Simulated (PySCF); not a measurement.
Telling isomers of C11H10 apart by NMR

Rapidly exchanging positions averaged, one computed conformer, no solvent model, non-relativistic. Shieldings: GIAO PBE0/pcSseg-1; coordinates at the GFN2-xTB level; PySCF.

δ = σ(ref) − σ, references computed at the same level: $^{1}$H (σref 31.72), $^{13}$C (σref 186.93) against TMS. Where no couplings were computed, multiplicities follow the n + 1 count of equivalent neighbours, and m marks all less simple cases (inequivalent or close neighbours, rings, F or P nearby). Shifts are as computed. Against solution values, carbons near 30 ppm lie about +3 ppm off and those near 130 ppm about +5 ppm. Of 1211 compounds with measured shifts, 218 miss one by over three times the rms of a fit or turn the order of signals round; such compounds aren't used in these exercises.

(1) Tabulate the signals of `C1=CCc2ccccc2C=C1`, `C=C(C#CC)c1ccccc1`, `Cc1ccc2cccccc1-2` and their relative energies.

(2) What is the quickest way to tell C1=CCc2ccccc2C=C1 from C=C(C#CC)c1ccccc1?

(3) What is the quickest way to tell C=C(C#CC)c1ccccc1 from Cc1ccc2cccccc1-2?

(4) What is the quickest way to tell C1=CCc2ccccc2C=C1 from Cc1ccc2cccccc1-2?

## Answers

(1) 
| SMILES | carbon types | δC | δH | E rel. (kcal/mol) |
| --- | --- | --- | --- | --- |
| C1=CCc2ccccc2C=C1 | 2×C 8×CH 1×CH2 | 140.8, 140.1, 140.0, 135.6, 134.9, 134.9, 133.0, 132.0, 131.6, 130.4, 39.1 | 7.70 (m, 1H), 7.65 (m, 1H), 7.60 (d, 1H), 7.55 (m, 1H), 7.48 (d, 1H), 6.90 (m, 1H), 6.40 (m, 1H), 6.04 (m, 1H), 2.92 (m, 2H) | 0.0 |
| C=C(C#CC)c1ccccc1 | 4×C 5×CH 1×CH2 1×CH3 | 145.0, 139.9, 133.7, 133.6, 132.6, 127.9, 97.6, 86.9, 5.8 | 7.89 (d, 2H), 7.62 (m, 2H), 7.57 (m, 1H), 6.01 (m, 1H), 5.94 (m, 1H), 2.27 (s, 3H) | 36.7 |
| Cc1ccc2cccccc1-2 | 3×C 7×CH 1×CH3 | 145.0, 144.9, 144.8, 144.2, 141.0, 140.6, 130.7, 126.7, 125.5, 121.2, 15.6 | 8.64 (d, 1H), 8.61 (d, 1H), 8.16 (m, 1H), 8.08 (m, 1H), 7.66 (m, 1H), 7.51 (m, 1H), 7.44 (m, 1H), 2.93 (s, 3H) | 9.0 |

Energies are electronic energies at PBE0/pcSseg-1 on these geometries, without zero-point or thermal terms, each for the one conformer computed, which needn't be the lowest.

(2) Count the carbon signals: 11 against 9. The first has an sp3 CH2 on an aromatic ring at 39.1 ppm, the second a terminal =CH2 carbon at 127.9 ppm. Their most deshielded carbons lie at 140.8 and 145.0 ppm.

(3) Count the carbon signals: 9 against 11. The first has a terminal =CH2 carbon at 127.9 ppm, the second an aromatic CH at 145.0 ppm. Their most deshielded carbons lie at 145.0 and 145.0 ppm. In the proton spectra the most deshielded non-exchanging signals are 7.89 (d, 2H) and 8.64 (d, 1H).

(4) Both give the same number of carbon signals, but DEPT or the intensities differ. The first has an sp3 CH2 on an aromatic ring at 39.1 ppm, the second a methyl carbon on an aromatic ring (CH3) at 15.6 ppm. Their most deshielded carbons lie at 140.8 and 145.0 ppm. In the proton spectra the most deshielded non-exchanging signals are 7.70 (m, 1H) and 8.64 (d, 1H).

Timing: 3 timed runs behind this (PBE0/pcSseg-1 NMR shielding; inputs of 21 atoms) took 36 to 51 s of wall time each, on one thread of Intel Xeon 6975P-C (where recorded). Some hosts were shared with other jobs.
